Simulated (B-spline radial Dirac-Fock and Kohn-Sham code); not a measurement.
Run log: Rn

ΔSCF core binding energies without Breit or QED terms, calculated with a radial finite-basis atomic code. Keys: rel is the Hamiltonian (dirac, or spin-free x2c and nr, where L3 and M5 stand for the whole 2p and 3d shells), method is hf or an exchange,correlation pair (spin-unpolarised, also for the hole states), nuc the nuclear model, radius_factor scales its radius, rmax is the box in bohr, h the logarithmic mesh step, order the B-spline order, points the quadrature points per cell, c_factor scales the speed of light, and damp, ndamp, maxit and tol steer the iteration. The run stops when the commutator error falls below 10·tol·max(1, Z/10), or the numerical noise floor, and the energy has settled to about 1e-8 Ha; the virial ratio is −V/T.

Input (task.json):

```json
{"items": [{"Z": 86, "q": 0, "cfg": [[1, 0, 2], [2, 0, 2], [2, 1, 6], [3, 0, 2], [3, 1, 6], [3, 2, 10], [4, 0, 2], [4, 1, 6], [4, 2, 10], [4, 3, 14], [5, 0, 2], [5, 1, 6], [5, 2, 10], [6, 0, 2], [6, 1, 6]], "A": 222, "rrms": 5.6915, "do": "settings", "holes": ["K", "L3", "M5"],
  "settings": [{"rel": "dirac", "method": "hf", "nuc": "fermi", "radius_factor": 2.0, "rmax": 45.0, "h": 0.3, "order": 8, "points": 10, "c_factor": 1.0, "maxit": 60, "damp": 0.5, "ndamp": 3, "tol": 1e-08}]}]}
```

Command: `python xray2_run.py task.json out`

Ground-state iterations:

```
iter   energy (Ha)        error
   1   -23583.18750215  2.69e+00
   2   -23584.03841630  1.81e-01
   3   -23584.29400263  4.24e-02
   4   -23584.29882676  1.87e-02
   5   -23584.29956850  2.55e-03
   6   -23584.29963936  1.13e-03
   7   -23584.29965360  2.57e-04
   8   -23584.29965578  5.12e-05
   9   -23584.29965590  1.22e-05
  10   -23584.29965590  1.66e-06
  11   -23584.29965590  9.82e-08
```

The ground state converged in 11 iterations, with total energy -23584.29966 Ha, virial ratio 1.84740 and highest orbital energy -10.46 eV. ΔSCF binding energies: K (1s) 98789.8 eV, L3 (2p3/2) 14664.7 eV, M5 (3d5/2) 2897.2 eV.
